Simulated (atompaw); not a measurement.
**hafnium (Hf): variants of one PAW (atompaw) potential**

Base potential:

- Element: Hf (Z = 72)
- Generator: atompaw 4.2.0.5
- Type: PAW
- Functional: PBE
- Relativity: scalar-relativistic
- Frozen core: [Xe] 4f14
- Valence charge: 4
- Reference configuration: 5d2 6s2 6p0
- Partial waves: 6s (bound): rc 2.45 bohr; 6s channel at 0.2 Ry: rc 3.00 bohr; 6p (bound, empty): rc 3.00 bohr; 6p channel at 2.95 Ry: rc 3.00 bohr; 5d (bound): rc 3.00 bohr; 5d channel at 2.9 Ry: rc 3.00 bohr; 5f channel at 0.05 Ry: rc 3.00 bohr
- Local potential: bessel scheme, radius 2.40 bohr
- Core correction: smooth core density matched at 2.35 bohr
- Augmentation charge: besselshape compensation charge, radius 2.65 bohr; PAW radius 3.00 bohr; waves and projectors: custom rrkj gramschmidtortho

Cutoffs, loose and tight: the cutoffs (Ry, on a coarse ladder) from which the occupation-weighted sum of valence levels, in a spherical-Bessel basis at the reference potential, stays within 10 and 1 mRy of its value at 400 Ry. They see the waves, projectors and local potential, not the compensation charge or the core. A dash means not determined.

| change | outcome | cutoff, loose | cutoff, tight | bound ghosts |
| --- | --- | --- | --- | --- |
| base | generated | 10 Ry | 12 Ry | none |
| core correction smooth core density matched at 1.48 bohr | generated | 10 Ry | 12 Ry | none |
| added wave 5f channel at 2.85 Ry: rc 3.00 bohr | generated | 10 Ry | 12 Ry | none |
| wave 5d (bound): rc 3.00 bohr becomes 5d (bound): rc 1.76 bohr | generated | 30 Ry | 35 Ry | none |
| local potential bessel scheme, radius 2.06 bohr | failed: atompaw: The overlap operator has at least one negative eigenvalue! | – | – | – |
| wave 6p channel at 2.95 Ry: rc 3.00 bohr becomes 6p channel at 8.4 Ry: rc 3.00 bohr | generated | 10 Ry | 12 Ry | none |
| wave 6s channel at 0.2 Ry: rc 3.00 bohr becomes 6s channel at 0.2 Ry: rc 2.02 bohr | failed: atompaw: The overlap operator has at least one negative eigenvalue! | – | – | – |
| local potential vpsmatchnc scheme with l = 4 at -0.5 Ry, radius 2.40 bohr | failed: atompaw: The overlap operator has at least one negative eigenvalue! | – | – | – |
| augmentation besselshape compensation charge, radius 2.56 bohr; PAW radius 3.00 bohr; waves and projectors: custom rrkj gramschmidtortho | generated | 10 Ry | 12 Ry | none |
| added wave 5f channel at 1.75 Ry: rc 3.00 bohr | generated | 10 Ry | 12 Ry | none |
| augmentation sinc compensation charge, radius 2.65 bohr; PAW radius 3.00 bohr; waves and projectors: custom rrkj gramschmidtortho | generated | 10 Ry | 12 Ry | none |
| augmentation besselshape compensation charge, radius 2.65 bohr; PAW radius 3.00 bohr; waves and projectors: custom rrkj vanderbiltortho | generated | 10 Ry | 12 Ry | none |

(1) What comes out with this change to the base: all radii scaled by about 1.09 (s 2.66, p 3.26, d 3.26, f 3.26 bohr); local potential bessel scheme, radius 2.60 bohr; augmentation besselshape compensation charge, radius 2.88 bohr; PAW radius 3.26 bohr; waves and projectors: custom rrkj gramschmidtortho; core correction smooth core density matched at 2.56 bohr?

Results:

(1) outcome: generated; cutoff, loose: 8 Ry; cutoff, tight: 10 Ry; bound ghosts: none.

Run times: 13 timed runs behind this (3 unconverged or failed) lasted 20 to 22 s of wall time each (median 21 s), on one thread (processor not recorded).
